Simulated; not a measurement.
One change: `CO[SiH2][BH][AlH2]` becomes `CO[SiH2]BO`.

PBE0-D4/def2-TZVP geometries, multiplicity 1. Each molecule was computed in one conformer, which needn't be the lowest.

```tsv
property	`CO[SiH2][BH][AlH2]`
size of the dipole moment (PBE/def2-TZVPP) / D	1.33
HOMO energy (ωB97M-V/def2-TZVPP) / eV	-9.27
LUMO energy (B3LYP/def2-TZVPP) / eV	-2.89
LUMO energy (ωB97M-V/def2-TZVPP) / eV	-0.78
HOMO energy (B3LYP/def2-TZVPP) / eV	-6.97
LUMO energy (PBE0/def2-TZVPP) / eV	-2.75
```

Task: What does the change do to each property? (Best estimate.)

Result: The calculation gave: 
| property | `CO[SiH2]BO` | shift |
| --- | --- | --- |
| size of the dipole moment (PBE/def2-TZVPP) / D | 2.01 | 0.68 |
| HOMO energy (ωB97M-V/def2-TZVPP) / eV | -9.93 | -0.66 |
| LUMO energy (B3LYP/def2-TZVPP) / eV | -1.18 | 1.71 |
| LUMO energy (ωB97M-V/def2-TZVPP) / eV | 0.99 | 1.77 |
| HOMO energy (B3LYP/def2-TZVPP) / eV | -7.56 | -0.59 |
| LUMO energy (PBE0/def2-TZVPP) / eV | -0.98 | 1.77 |

With PBE0 the HOMO falls by 0.59 eV and the LUMO rises by 1.77 eV, so the gap widens by about 2.36 eV. PBE moves the HOMO by -0.50 eV and ωB97M-V by -0.66 eV. Dipoles are sizes alone; their direction can turn.

B3LYP here is the variant with VWN-RPA as its local correlation; programs differ in this.

Positive LUMOs are unbound, so they and the gaps depend on the basis.

Wall-clock times of runs on species here (12 to 13 atoms): PBE0-D4/def2-TZVPP single point (2 runs), 3.1 to 3.7 s each; wB97M-V/def2-TZVPP single point (2 runs), 12 to 15 s each; PBE0-D4/def2-TZVP relaxation (2 runs), 34 to 68 s each. They ran on 4 threads of Arm Neoverse V1. The hosts were shared, and the program was a development build.
